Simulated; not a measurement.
Reactions of CH$_{9}$BGeSi, SMILES `B[CH2][GeH2][SiH3]`.

Computed with an electronic-structure code on PBE0-D4/def2-TZVP structures; ΔE is electronic, products minus reactants. CCSD(T)/CBS is the MP2 limit (def2-TZVPP, def2-QZVPP) plus CCSD(T) − MP2 in def2-TZVPP, frozen cores. This one scheme is used for every species. Functionals use def2-TZVPP. Triplets are unrestricted, without spin–orbit coupling. def2 core potentials past Kr. For Ge, Sn outer-core shells are correlated without core-valence functions, which leaves a few kJ/mol of doubt a bond. Scalar relativity is left out up to krypton. One conformer a species, not always the lowest.

```json
{"reaction": "`B[CH2][GeH2][SiH3]` + CH₃NH₂ → `C[NH][GeH2][SiH3]` + `BC`", "r2SCAN-D4 (kcal/mol)": "2.7", "HF/CBS(def2) (kcal/mol)": "-3.0", "CCSD(T)/CBS(def2) (kcal/mol)": "2.9"}
{"reaction": "`B[CH2][GeH2][SiH3]` + H₂ → `B[CH2][GeH3]` + SiH₄", "r2SCAN-D4 (kcal/mol)": "0.6", "HF/CBS(def2) (kcal/mol)": "-11.4", "CCSD(T)/CBS(def2) (kcal/mol)": "-0.5"}
{"reaction": "`B[CH2][GeH2][SiH3]` + `N[SiH3]` → `BCN[SiH3]` + `[SiH3][GeH3]`", "r2SCAN-D4 (kcal/mol)": "21.2", "HF/CBS(def2) (kcal/mol)": "14.7", "CCSD(T)/CBS(def2) (kcal/mol)": "22.1"}
{"reaction": "`B[CH2][GeH2][SiH3]` + `B[SiH2]F` → `BCB[SiH2]F` + `[SiH3][GeH3]`", "r2SCAN-D4 (kcal/mol)": "-6.0", "HF/CBS(def2) (kcal/mol)": "-7.4", "CCSD(T)/CBS(def2) (kcal/mol)": "-4.1"}
{"reaction": "`B[CH2][GeH2][SiH3]` + `C[O][SnH3]` → `[SiH3]C[O][SnH3]` + `B[CH2][GeH3]`", "r2SCAN-D4 (kcal/mol)": "8.6", "HF/CBS(def2) (kcal/mol)": "3.3", "CCSD(T)/CBS(def2) (kcal/mol)": "7.6"}
{"reaction": "`B[CH2][GeH2][SiH3]` + CH₄ → `B[CH2][GeH2][CH3]` + SiH₄", "r2SCAN-D4 (kcal/mol)": "9.2", "HF/CBS(def2) (kcal/mol)": "4.1", "CCSD(T)/CBS(def2) (kcal/mol)": "7.6"}
{"reaction": "`B[CH2][GeH2][SiH3]` + NH₃ → `B[CH2][GeH2][NH2]` + SiH₄", "r2SCAN-D4 (kcal/mol)": "4.8", "HF/CBS(def2) (kcal/mol)": "-2.6", "CCSD(T)/CBS(def2) (kcal/mol)": "3.9"}
{"reaction": "`B[CH2][GeH2][SiH3]` + H₂ → `[SiH3][GeH3]` + `BC`", "r2SCAN-D4 (kcal/mol)": "-3.4", "HF/CBS(def2) (kcal/mol)": "-14.6", "CCSD(T)/CBS(def2) (kcal/mol)": "-2.9"}
{"reaction": "`B[CH2][GeH2][SiH3]` + `CCO[SiH2]Cl` → `[SiH3]CO[SiH2]Cl` + `B[CH2][GeH2][CH3]`", "r2SCAN-D4 (kcal/mol)": "5.0", "HF/CBS(def2) (kcal/mol)": "2.6", "CCSD(T)/CBS(def2) (kcal/mol)": "3.9"}
{"reaction": "`B[CH2][GeH2][SiH3]` → `[BH2][GeH2][SiH3]` + `[CH2]` (triplet)", "r2SCAN-D4 (kcal/mol)": "112.5", "HF/CBS(def2) (kcal/mol)": "78.7", "CCSD(T)/CBS(def2) (kcal/mol)": "117.5"}
```

Largest T1 diagnostic: 0.014, for `[SiH3]C[O][SnH3]`.

Wall-clock times of runs on species here (2 to 13 atoms): PBE0-D4/def2-TZVPP single point (22 runs), 0.05 to 6 s each on 2 to 4 threads; r2SCAN-D4/def2-TZVPP single point (22 runs), 0.2 to 9.5 s each on 2 to 4 threads; CCSD(T)/def2-QZVPP single point (7 runs), 0.15 to 49 s each on 2 to 4 threads, plus one NVIDIA H100 GPU for one of the runs; MP2/def2-QZVPP single point (15 runs), 4.9 to 43 s each on 2 to 4 threads; PBE0-D4/def2-TZVP vibrational analysis (16 runs), 0.15 s to 5.1 min each on 2 to 4 threads; CCSD(T)/def2-TZVPP single point (22 runs), 0.1 s to 6.1 min each on 2 to 4 threads. They ran on various AMD EPYC, Arm Neoverse and Intel Xeon processors (where recorded). Some hosts and some GPUs were shared with other jobs. The program was a development build.
